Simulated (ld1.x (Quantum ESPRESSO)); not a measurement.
Transferability test, TM potential for Re (Z = 75)

* Element: rhenium (Re)
* Generator: ld1.x (Quantum ESPRESSO) 7.5
* Type: norm-conserving Troullier–Martins (Kleinman–Bylander form)
* Functional: PBE
* Relativity: scalar-relativistic
* Frozen core: [Kr] 4d10 4f14
* Valence charge: 15
* Reference configuration: 5s2 5p6 5d5 6s1.5 6p0.5
* Partial waves: 5p (bound): rc 1.05 bohr; 5d (bound): rc 1.85 bohr; 5f channel at 0.05 Ry: rc 1.95 bohr; 5s (bound): rc 1.60 bohr
* Local potential: the s channel
* Core correction: Bessel-smoothed model core inside 1.00 bohr

Occupied shells without a wave of their own: 6p, 6s. They enter only through the test configuration that unscreens the potential, and ld1.x also counts them in the model core charge.

Energies are relative to the spin-unpolarised reference configuration 5s2 5p6 5d5 6s1.5 6p0.5; without spin polarisation the order of configurations can differ from experiment. The frozen-core shift is the all-electron ΔE with the core orbitals held at their reference shape minus the fully relaxed ΔE.

ld1.x takes every shell without a wave as core, so the model core holds the 6p, 6s electrons as well and exchange and correlation see them twice. This cancels in the reference configuration, but the file is broken for other ones, and its errors say nothing about a proper core correction.

```
  valence configuration  charge  ΔE all-electron (eV)  error AE − PS (meV)  frozen-core shift (meV)
    5s2 5p6 5d5 6s2 6p0       0                -2.350                 +738                     -0.6
    5s2 5p6 5d5 6s1 6p0      +1                 6.898                -1067                     +2.7
    5s2 5p6 5d5 6s0 6p0      +2                23.220                -3858                     +7.9
    5s2 5p6 5d3 6s0 6p0      +4                89.705                -6883                      +66
    5s2 5p6 5d4 6s2 6p1       0                 2.707                 +942                     -1.9
    5s2 5p6 5d6 6s0 6p0      +1                 7.046                -2721                      +11
5s2 5p6 5d5.5 6s1.5 6p0       0                -1.968                  -20                     +2.4
```

These tests converged, but a pseudo level misses the all-electron one widely, so the file describes the atom poorly there or has found another state: 5s2 5p6 5d5 6s2 6p0: 6s by 1.4 eV; 5s2 5p6 5d5 6s1 6p0: 6s by 2.3 eV; 5s2 5p6 5d5 6s0 6p0: empty 6s by 3.3 eV; 5s2 5p6 5d3 6s0 6p0: empty 6s by 5.3 eV (a node warning on the way); 5s2 5p6 5d4 6s2 6p1: 6s by 1.7 eV; 5s2 5p6 5d6 6s0 6p0: empty 6s by 2.5 eV; 5s2 5p6 5d5.5 6s1.5 6p0: 6s by 1.5 eV. A variational frozen-core shift is positive and of second order in the change. This column holds negative values, so the frozen-core run of ld1.x carries numerical noise or an error of first order here, and the column gives no more than the rough size of the effect.

The potential misses its own reference levels by up to 1.6 eV, so it is not fit for use.

Time and hardware: the run behind this took 3.2 s of wall time on one thread (processor not recorded).
